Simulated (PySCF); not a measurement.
Predicted microwave data (PySCF 2.14.0, PBE0-D3(BJ)/def2-SVP geometry optimisation, gas phase) for one isomer of C5H6F2:

- Rotational constants: A = 2729, B = 2413, C = 1724 MHz
- Dipole components: |μa| = 0.67 D, |μb| = 1.76 D, |μc| = 1.55 D
- Inertial defect: -101.44 u·Å²
- κ: 0.37

Task: Which candidate fits, each taken in the one conformer that was computed?
A. `[CH:1]#[C:2][C@H:3]([F:4])[CH2:5][CH2:6][F:7]` with C2–C3–C5–C6 -177°, C3–C5–C6–F7 61°
B. `CC1=C(F)[C@@]1(C)F`
C. `[CH3:1][C@@H:2]([F:3])[C@@H:4]1[CH:5]=[C:6]1[F:7]` with C1–C2–C4–C5 157°
D. `[CH2:1]=[C:2]([F:3])/[C:4]([F:5])=[CH:6]\[CH3:7]` with C1–C2–C4–F5 0°
E. `[CH3:1][C:2]([F:3])([F:4])[C:5]1=[CH:6][CH2:7]1` with C1–C2–C5–C6 -115°
F. `[CH2:1]=[CH:2]/[C:3]([F:4])=[C:5](\[CH3:6])[F:7]` with C1–C2–C3–F4 0°

Result: B. It is CC1=C(F)[C@@]1(C)F, an asymmetric top, point group C1. The candidates at the same level (rigid rotor, commonest isotopes):

| SMILES | A (MHz) | B (MHz) | C (MHz) | μa (D) | μb (D) | μc (D) | Δ (u·Å²) | point group | rotor |
| --- | --- | --- | --- | --- | --- | --- | --- | --- | --- |
| C[C@@H](F)[C@@H]1C=C1F | 5011 | 1653 | 1314 | 0.77 | 0.33 | 0.09 | -22.09 | C1 | asymmetric top |
| C#C[C@H](F)CCF | 5511 | 1416 | 1286 | 0.45 | 1.44 | 1.32 | -55.83 | C1 | near-prolate asymmetric top |
| CC(F)(F)C1=CC1 | 4293 | 2020 | 1895 | 0.94 | 0.42 | 1.68 | -101.29 | C1 | asymmetric top |
| CC1=C(F)[C@@]1(C)F | 2729 | 2413 | 1724 | 0.67 | 1.76 | 1.55 | -101.44 | C1 | asymmetric top |
| C=C/C(F)=C(\C)F | 4721 | 1886 | 1359 | 0.03 | 2.65 | 0.00 | -3.17 | Cs | asymmetric top |
| C=C(F)/C(F)=C\C | 3539 | 2416 | 1449 | 0.67 | 0.18 | 0.00 | -3.14 | Cs | asymmetric top |

`C=C/C(F)=C(\C)F` has A 73 % too high; `CC(F)(F)C1=CC1` has A 57 % too high; `C=C(F)/C(F)=C\C` has A 30 % too high; `C#C[C@H](F)CCF` has A 102 % too high; `C[C@@H](F)[C@@H]1C=C1F` has A 84 % too high. No structure here is proved a minimum.

Cost: 6 timed runs behind this (PBE0-D3(BJ)/def2-SVP geometry optimisation; inputs of 13 atoms) took 48 s to 1.8 min of wall time each (median 76 s), on one thread of various Arm Neoverse and Intel Xeon processors. The hosts were shared with other jobs, which can slow a run.
